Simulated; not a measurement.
`CC[SiH2][AlH2]` + `[CH3][AlH2]` → `[CH3][AlH][SiH2][AlH2]` + `CC`  (formal exchange of groups at the Si–C bond)

Program: an electronic-structure code. Geometries: PBE0-D4/def2-TZVP. ΔE: electronic, gas phase. CCSD(T)/CBS is the MP2 limit (def2-TZVPP, def2-QZVPP) plus CCSD(T) − MP2 in def2-TZVPP, frozen cores. This one scheme is used for every species. DFT in def2-TZVPP. B3LYP here is the variant with VWN-RPA as its local correlation; programs differ in this. One conformer a species, not always the lowest.

| level | ΔE (kJ/mol) | difference from CCSD(T)/CBS |
| --- | --- | --- |
| PBE-D4 | -53.3 | -13.3 |
| PBE0-D4 | -49.7 | -9.7 |
| B3LYP-D4 | -40.0 | 0.0 |
| ωB97X-V | -36.6 | 3.4 |
| r2SCAN | -49.0 | -9.0 |
| HF/def2-TZVPP | -32.9 | 7.1 |
| SCS-MP2/def2-TZVPP | -32.9 | 7.1 |
| SCS-MP2/def2-QZVPP | -32.2 | 7.8 |
| HF/CBS(def2) | -32.1 | 7.9 |
| MP2/CBS(def2) | -33.9 | 6.1 |
| CCSD(T)/CBS | -40.0 | 0 |

Largest T1 diagnostic among the species: 0.013.

From PBE to PBE0 (25 % exact exchange), in def2-TZVPP and without D4, ΔE moves by +4.1 kJ/mol. The D4 term adds +4.4 kJ/mol with B3LYP and +2.2 kJ/mol with PBE0; it sums over pairs of atoms, weighted by their polarisabilities, and B3LYP, whose exchange is more repulsive, gets the larger term.

CCSD(T)/CBS has its own doubt, a few kJ/mol and more with outer-core shells, so smaller differences from it don't rank the levels.

Wall-clock times of runs on species here (7 to 13 atoms): PBE-D4/def2-TZVPP single point (4 runs), 0.75 to 2.9 s each on 2 to 4 threads; CCSD(T)/def2-QZVPP single point (2 runs), 4.8 to 6.2 min each on 2 threads. They ran on Arm Neoverse V1 or Arm Neoverse V2 (where recorded). Some hosts were shared with other jobs. The program was a development build.
